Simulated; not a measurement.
All-electron atom: the curium ion Cm2+ in [Rn] 5f(up 3.5, down 3.5) 7s(up 0.5, down 0.5) (fractional occupations, a model configuration). Calculated with a radial shooting solver on a logarithmic mesh with Libxc functionals: scalar-relativistic Kohn-Sham, PBE, spin-polarised, spherical densities, finite nucleus; Fermi nuclear charge, rms radius 5.8153 fm.

Radial electron density D(r) = 4 pi r^2 rho(r):

```
   r/bohr * D(r) (the largest magnitude, 190, reaches the edge; | marks zero)
 0.001342 |          *
 0.001833 |               *
 0.002504 |                     *
 0.003421 |                            *
 0.004711 |                                  *
 0.006436 |                                       *
 0.008793 |                                       *
  0.01201 |                                     *
  0.01654 |                                   *
   0.0226 |                                       *
  0.03088 |                                                  *
  0.04218 |                                                      *
  0.05809 |                                              *
  0.07936 |                                            *
   0.1084 |                                                     *
   0.1481 |                                           *
    0.204 |                                 *
   0.2787 |                                      *
   0.3807 |                        *
   0.5201 |             *
   0.7105 |           *
   0.9785 |      *
    1.337 |   *
    1.826 | *
    2.495 |*
    3.436 *
    4.694 *
    6.412 *
     8.76 *
```

D(r) has 4 maxima, at r = 0.00786, 0.0399, 0.112, 0.272 bohr, and minima at 0.0162, 0.0704, 0.196 bohr, inside which lie 1.83, 10.81, 30.20 electrons.

The run behind this needed 0.46 s of wall time on one thread (processor not recorded).
